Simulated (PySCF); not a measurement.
Species: C8H11 (doublet state).
Structure used (GFN2-xTB), in Å, numbered top down from 1:
```
atom  x, y, z in Å
C1     2.7274   -0.3540   -0.3626
C2     1.7364    0.1538    0.6762
C3     0.3114    0.0570    0.2084
C4    -0.0899   -0.4587   -0.9149
C5    -1.4327   -0.6204   -1.4713
C6    -2.4444   -0.0422   -0.5087
C7    -2.1195    0.5018    0.6499
C8    -0.7266    0.6309    1.1769
H9     2.5244   -1.3956   -0.5984
H10    3.7464   -0.2700    0.0086
H11    2.6400    0.2253   -1.2783
H12    1.8451   -0.4236    1.6006
H13    1.9595    1.1977    0.9202
H14   -1.6570   -1.6805   -1.6409
H15   -1.5209   -0.1133   -2.4395
H16   -3.4760   -0.0991   -0.8294
H17   -2.8933    0.9000    1.2957
H18   -0.6429    0.1125    2.1396
H19   -0.4971    1.6875    1.3606
```

The hyperfine couplings belong to this conformer and change with its torsions.

Identity: `C1(=[C]CC=CC1)CC` [radical].

Method: UKS B3LYP, pcH-1 on C H, non-relativistic, mean-field spin-orbit, GIAO (PySCF 2.14.0). Isolated species at its GFN2-xTB geometry (one conformer only). The geometry wasn't refined by DFT: couplings that depend on bond lengths, twists or pyramidal angles can differ widely from those at the functional's own minimum. Stability of the SCF solution: not tested.

Principal values of hyperfine tensors in MHz (contact and dipolar terms together), for some of the nuclei:

| atom | isotope | A1 | A2 | A3 |
| --- | --- | --- | --- | --- |
| C4 | 13C | 255.24 | 275.46 | 470.98 |
| C8 | 13C | 39.13 | 40.03 | 63.09 |
| C6 | 13C | 37.72 | 38.93 | 55.27 |
| C2 | 13C | 30.21 | 30.83 | 40.87 |
| C5 | 13C | 15.13 | 15.88 | 33.49 |
| H15 | 1H | 12.25 | 14.15 | 31.30 |
| H14 | 1H | 11.41 | 13.35 | 30.47 |
| H17 | 1H | 9.33 | 10.30 | 13.23 |

(1) Split each tensor into its isotropic and traceless parts, and turn a_iso into mT with g = 2.0023.

(2) What spin density at the nucleus of H14 lies behind its contact coupling (g_N = 5.58569)?

(3) H16 (1H, g_N = 5.58569) isn't in the table. Its spin density at the nucleus is 0.004571 bohr⁻³. What is its contact coupling?

(4) Which nucleus of the table has the largest anisotropic coupling, and what is its form?

(5) In a single crystal, with the field along each principal axis of the tensor of C4 in turn, what first-order splitting does this nucleus give (isotropic g, quadrupole terms neglected)?

## Answers

(1) a_iso is a third of the trace, T = A − a_iso, and a(mT) = a(MHz)/(g × 13.996).

| atom | a_iso (MHz) | a_iso (mT) | T1 | T2 | T3 |
| --- | --- | --- | --- | --- | --- |
| C4 | 333.89 | 11.914 | -78.65 | -58.43 | 137.09 |
| C8 | 47.42 | 1.692 | -8.29 | -7.39 | 15.68 |
| C6 | 43.98 | 1.569 | -6.25 | -5.04 | 11.30 |
| C2 | 33.97 | 1.212 | -3.76 | -3.14 | 6.90 |
| C5 | 21.50 | 0.767 | -6.37 | -5.62 | 11.99 |
| H15 | 19.23 | 0.686 | -6.98 | -5.08 | 12.07 |
| H14 | 18.41 | 0.657 | -7.00 | -5.06 | 12.06 |
| H17 | 10.96 | 0.391 | -1.63 | -0.65 | 2.28 |

(2) a_FC = (2μ0/3) gₑ μB g_N μN ρ(0)/(2S·h) = 800.24 MHz × g_N × ρ(0)/(2S), with ρ in bohr⁻³. With a_FC = 18.41 MHz and 2S = 1, ρ(0) = 0.004119 bohr⁻³. In magnitude that is 1.3 % of the 1/π = 0.318 of a free hydrogen atom.

(3) By the same relation, a_FC = 20.4 MHz. Its full tensor has the principal values 16.81, 18.79, 25.70 MHz.

(4) C4: -78.7, -58.4, 137.1 MHz, rhombic: the two smaller values differ by 15 % of the largest.

(5) 2 lines (I = 1/2), spaced by |A_i|/(g × 13.996): 9.11, 9.83, 16.81 mT along the axes of A1, A2 and A3.

Cost: the PySCF run behind this (19 atoms in its input) needed 95 s of wall time on one thread (processor not recorded).
